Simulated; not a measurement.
A set of 12 reactions (substitution), with CCSD(T)/CBS values in kJ/mol:

| reaction | ΔE |
| --- | --- |
| `C/N=C\F` + `BCO` → `BCO/C=N/C` + H–F | -41.8 |
| `SCCCS` + `O[SiH3]` → `[SiH3]OCCS` + CH₃SH | 47.3 |
| `CC[O][In]([CH3])[Cl]` + `[OH][Al]([OH])[F]` → `C[O][Al]([OH])[F]` + `C[O][In]([CH3])[Cl]` | 78.9 |
| `NC#C[O][GeH3]` + NH₃ → `NC#CN` + `[OH][GeH3]` | -29.5 |
| `N=[C](S)[GeH3]` + H₂Te → `N=C(S)[TeH]` + GeH₄ | 11.6 |
| `[SiH3]NCBCl` + NH₃ → `NCBCl` + `N[SiH3]` | -4.3 |
| `BC[SiH2][NH][AlH2]` + H–F → `FC[SiH2][NH][AlH2]` + BH₃ | 121.5 |
| `CCOCC` + `CCO` → `CCOCOCC` + CH₄ | 0.1 |
| `CCCCC(C)C` + `[CH3][GeH]([OH])[F]` → `CC[O][GeH]([CH3])[F]` + `CCC(C)C` | 43.1 |
| `C[S][Sn][F]` + `N=CCN` → `C/N=C\CN` + `[F][Sn][SH]` | 25.6 |
| `CBC([SiH3])Cl` + H–F → `CBC(F)Cl` + SiH₄ | 88.0 |
| `C[CH2][Zn][CH2]C` + `[NH2][ZnH]` → `C[NH][ZnH]` + `C[CH2][Zn][CH3]` | 29.3 |

Program: an electronic-structure code. Geometries: PBE0-D4/def2-TZVP. ΔE: electronic, gas phase. CBS: MP2 limit from def2 TZ/QZ plus the TZ coupled-cluster correction, frozen cores. This one scheme is used for every species. Double bonds are as drawn, so ΔE can hold a change between cis and trans. DFT in def2-TZVPP. B3LYP here is the variant with VWN-RPA as its local correlation; programs differ in this. def2 core potentials past Kr. For Ge, In, Sn, Te outer-core shells are correlated without core-valence functions, which leaves a few kJ/mol of doubt a bond. Scalar relativity is left out up to krypton. Each species was taken in one conformer, which may not be the lowest. Close contacts that the SMILES don't draw, and that count in the energies: O···B 1.68 Å in `BCO`; Al···F 2.01 Å in `FC[SiH2][NH][AlH2]`; Cl···B 2.39 Å in `CBC(F)Cl`.

Problem. Give the mean, mean absolute and largest difference (level minus CCSD(T)/CBS, kJ/mol) for: r2SCAN-D4, PBE0-D4, B3LYP-D4, ωB97X-V, ωB97M-V, B2PLYP, r2SCAN, B3LYP, MP2/def2-TZVPP, SCS-MP2/def2-TZVPP, CCSD(T)/def2-TZVPP, HF/def2-QZVPP, MP2/def2-QZVPP, SCS-MP2/def2-QZVPP. (An estimate is asked.)

Solution. The program gave:
| level | mean | mean absolute | largest |
| --- | --- | --- | --- |
| r2SCAN-D4 | -4.0 | 6.2 | -21.5 |
| PBE0-D4 | -2.0 | 3.6 | -11.5 |
| B3LYP-D4 | -6.1 | 6.5 | -18.6 |
| ωB97X-V | -5.1 | 7.0 | -18.7 |
| ωB97M-V | -2.9 | 5.1 | -14.5 |
| B2PLYP | -4.5 | 5.6 | -18.6 |
| r2SCAN | -4.2 | 6.7 | -23.5 |
| B3LYP | -7.5 | 9.3 | -29.9 |
| MP2/def2-TZVPP | 2.1 | 2.7 | 9.9 |
| SCS-MP2/def2-TZVPP | -1.4 | 2.3 | -6.5 |
| CCSD(T)/def2-TZVPP | -1.0 | 3.2 | -8.7 |
| HF/def2-QZVPP | -11.3 | 13.2 | -28.5 |
| MP2/def2-QZVPP | 2.6 | 4.1 | 11.3 |
| SCS-MP2/def2-QZVPP | -0.8 | 1.1 | -2.9 |

The largest T1 diagnostic in the set is 0.016, for `[F][Sn][SH]` (customary mark 0.02).

CCSD(T)/CBS is a level of theory with its own doubt, and the functionals carry their triple-zeta basis error, so these figures describe this set and don't rank the functionals.

Wall times of runs on species here (2 to 23 atoms): PBE0-D4/def2-TZVPP single point (45 runs), 0.15 to 21 s each on 2 to 4 threads, plus one NVIDIA H100 GPU for 6 of the runs; B97M-V/def2-TZVPP single point (32 runs), 0.45 to 24 s each on 2 to 4 threads, plus one NVIDIA H100 GPU for 3 of the runs; MP2/def2-QZVPP single point (29 runs), 4.1 to 41 s each on 2 to 4 threads, plus one NVIDIA H100 GPU for 5 of the runs; PBE0-D4/def2-TZVP vibrational analysis (30 runs), 1.2 s to 4.7 min each on 2 to 4 threads, plus one NVIDIA H100 GPU for 2 of the runs. They ran on various AMD EPYC, Arm Neoverse and Intel Xeon processors (where recorded). Some hosts and some GPUs were shared with other jobs. The program was a development build.
